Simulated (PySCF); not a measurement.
A mixed set of molecules. Level of theory: TDDFT PBE0/def2-SVPD, vertical, gas phase, core orbitals frozen in the response (PySCF). Geometries: GFN2-xTB; one conformer of each isolated species. Triplets are in the Tamm–Dancoff approximation.

Task: Rank by computed lowest singlet excitation energy, lowest first.
A. `CSC1=CC=CC1`
B. `C=C1C=C/C1=C\C(C)=O`
C. `C#Cc1occc1CC`
D. `CC#C[C@H]1C=CC(=O)C1`
E. `C=CCC(=S)C=C`
F. `C(=C)c1ccc(cc1)O`
G. `NCC([SiH3])[SiH3]`
H. `CC1=C(C)SC=C1`

Result: E (2.10 eV), B (3.53 eV), D (3.80 eV), A (4.29 eV), F (4.63 eV), C (5.08 eV), H (5.55 eV), G (6.10 eV).

```json
{"SMILES": "C=CCC(=S)C=C", "S1 (eV)": "2.10", "f (S1)": "0.000", "gap (eV)": "3.69", "LUMO (eV)": "-2.76", "first f ≥ 0.01 (nm)": "260", "HOMO (eV)": "-6.45", "S1 mainly": "H→L (99%)"}
{"SMILES": "C=C1C=C/C1=C\\C(C)=O", "S1 (eV)": "3.53", "f (S1)": "0.000", "gap (eV)": "5.12", "LUMO (eV)": "-1.98", "first f ≥ 0.01 (nm)": "303", "HOMO (eV)": "-7.10", "S1 mainly": "H-1→L (94%)"}
{"SMILES": "CC#C[C@H]1C=CC(=O)C1", "S1 (eV)": "3.80", "f (S1)": "0.000", "gap (eV)": "5.63", "LUMO (eV)": "-1.52", "first f ≥ 0.01 (nm)": "245", "HOMO (eV)": "-7.15", "S1 mainly": "H→L (89%)"}
{"SMILES": "CSC1=CC=CC1", "S1 (eV)": "4.29", "f (S1)": "0.186", "gap (eV)": "5.01", "LUMO (eV)": "-0.57", "first f ≥ 0.01 (nm)": "289", "HOMO (eV)": "-5.58", "S1 mainly": "H→L (98%)"}
{"SMILES": "C=Cc1ccc(O)cc1", "S1 (eV)": "4.63", "f (S1)": "0.139", "gap (eV)": "5.25", "LUMO (eV)": "-0.91", "first f ≥ 0.01 (nm)": "268", "HOMO (eV)": "-6.16", "S1 mainly": "H→L (57%)"}
{"SMILES": "C#Cc1occc1CC", "S1 (eV)": "5.08", "f (S1)": "0.349", "gap (eV)": "5.57", "LUMO (eV)": "-0.73", "first f ≥ 0.01 (nm)": "244", "HOMO (eV)": "-6.30", "S1 mainly": "H→L (93%)"}
{"SMILES": "Cc1ccsc1C", "S1 (eV)": "5.55", "f (S1)": "0.051", "gap (eV)": "6.25", "LUMO (eV)": "-0.15", "first f ≥ 0.01 (nm)": "223", "HOMO (eV)": "-6.40", "S1 mainly": "H→L (48%)"}
{"SMILES": "NCC([SiH3])[SiH3]", "S1 (eV)": "6.10", "f (S1)": "0.011", "gap (eV)": "7.33", "LUMO (eV)": "0.27", "first f ≥ 0.01 (nm)": "203", "HOMO (eV)": "-7.06", "S1 mainly": "H→L (84%)"}
```

H and L stand for HOMO and LUMO.

Mean S1 by what the SMILES shows (count): an aromatic ring 5.09 eV (3); a double or triple bond but no aromatic ring 3.43 eV (4).

- `C=CCC(=S)C=C`: Löwdin shares by element: HOMO sulfur 76%, carbon 16% or more; LUMO carbon 53% or more, sulfur 35%.
- `C=C1C=C/C1=C\C(C)=O`: Löwdin shares by element: HOMO carbon 70% or more (atoms not listed hold the other 30%); LUMO carbon 66% or more (atoms not listed hold the other 34%).
- `CC#C[C@H]1C=CC(=O)C1`: Löwdin shares by element: HOMO oxygen 48%, carbon 29% or more (atoms not listed hold the other 23%); LUMO carbon 64% or more, oxygen 19% (atoms not listed hold the other 17%).
- `CSC1=CC=CC1`: Löwdin shares by element: HOMO carbon 48% or more, sulfur 31% (atoms not listed hold the other 21%); LUMO carbon 68% or more (atoms not listed hold the other 32%).
- `C=Cc1ccc(O)cc1`: Löwdin shares by element: HOMO carbon 45% or more, oxygen 12% (atoms not listed hold the other 43%); LUMO carbon 58% or more (atoms not listed hold the other 42%).
- `C#Cc1occc1CC`: Löwdin shares by element: HOMO carbon 68% or more (atoms not listed hold the other 32%); LUMO carbon 57% or more (atoms not listed hold the other 43%).
- `Cc1ccsc1C`: Löwdin shares by element: HOMO carbon 77% or more (atoms not listed hold the other 23%); LUMO carbon 55% or more, sulfur 22% (atoms not listed hold the other 23%).
- `NCC([SiH3])[SiH3]`: Löwdin shares by element: HOMO nitrogen 61%, carbon 14% or more, hydrogen 12% or more; LUMO silicon 36%, carbon 15% (atoms not listed hold the other 49%).

Without π bonds the low states may be Rydberg-like; a valence basis with one diffuse set may place them up to an eV too high.

Timing: 8 timed runs behind this (TDDFT PBE0/def2-SVPD; inputs of 15 to 17 atoms) took 31 to 53 s of wall time each (median 41 s), on one thread of various AMD EPYC, Arm Neoverse and Intel Xeon processors. The hosts were shared, so the times are rough.
